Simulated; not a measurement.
`C[SiH2]C[SiH2]O` + H–F → `C[SiH2]CF` + `O[SiH3]`  (substitution at a C–Si bond)

Computed with an electronic-structure code on PBE0-D4/def2-TZVP structures; ΔE is electronic, products minus reactants. CCSD(T)/CBS adds triple-zeta CCSD(T) − MP2 to the extrapolated MP2 energy (def2 sets, frozen cores). This one scheme is used for every species. Functionals use def2-TZVPP. B3LYP here is the variant with VWN-RPA as its local correlation; programs differ in this. Each species was taken in one conformer, which may not be the lowest.

| level | ΔE (kcal/mol) | difference from CCSD(T)/CBS |
| --- | --- | --- |
| PBE-D4 | 28.2 | -3.0 |
| r2SCAN-D4 | 28.5 | -2.7 |
| PBE0-D4 | 29.7 | -1.5 |
| B3LYP-D4 | 26.8 | -4.4 |
| ωB97X-V | 26.9 | -4.3 |
| B2PLYP | 26.8 | -4.4 |
| PBE | 26.2 | -5.0 |
| r2SCAN | 27.9 | -3.3 |
| B3LYP | 23.6 | -7.6 |
| HF/def2-TZVPP | 22.5 | -8.7 |
| MP2/def2-TZVPP | 33.3 | 2.1 |
| SCS-MP2/def2-TZVPP | 29.6 | -1.6 |
| CCSD/def2-TZVPP | 29.2 | -2.0 |
| CCSD(T)/def2-TZVPP | 30.1 | -1.1 |
| HF/def2-QZVPP | 22.6 | -8.6 |
| HF/CBS(def2) | 22.6 | -8.6 |
| CCSD(T)/CBS | 31.2 | 0 |

Largest T1 diagnostic among the species: 0.011.

From PBE to PBE0 (25 % exact exchange), in def2-TZVPP and without D4, ΔE moves by +1.7 kcal/mol. In def2-TZVPP, CCSD(T) changes the Hartree–Fock value by +7.6 kcal/mol (the triples alone add +0.8 kcal/mol) and MP2 changes it by +10.8 kcal/mol. The D4 term adds +3.2 kcal/mol with B3LYP and +1.8 kcal/mol with PBE0; it sums over pairs of atoms, weighted by their polarisabilities, and B3LYP, whose exchange is more repulsive, gets the larger term.

CCSD(T)/CBS has its own doubt, a few kJ/mol and more with outer-core shells, so smaller differences from it don't rank the levels.

Wall times of runs on species here (2 to 11 atoms): CCSD(T)/def2-QZVPP single point, 0.75 s; PBE0-D4/def2-TZVP vibrational analysis (3 runs), 1.2 s to 3.1 min each. They ran on 2 threads of Arm Neoverse V1 (where recorded). Some hosts were shared with other jobs. The program was a development build.
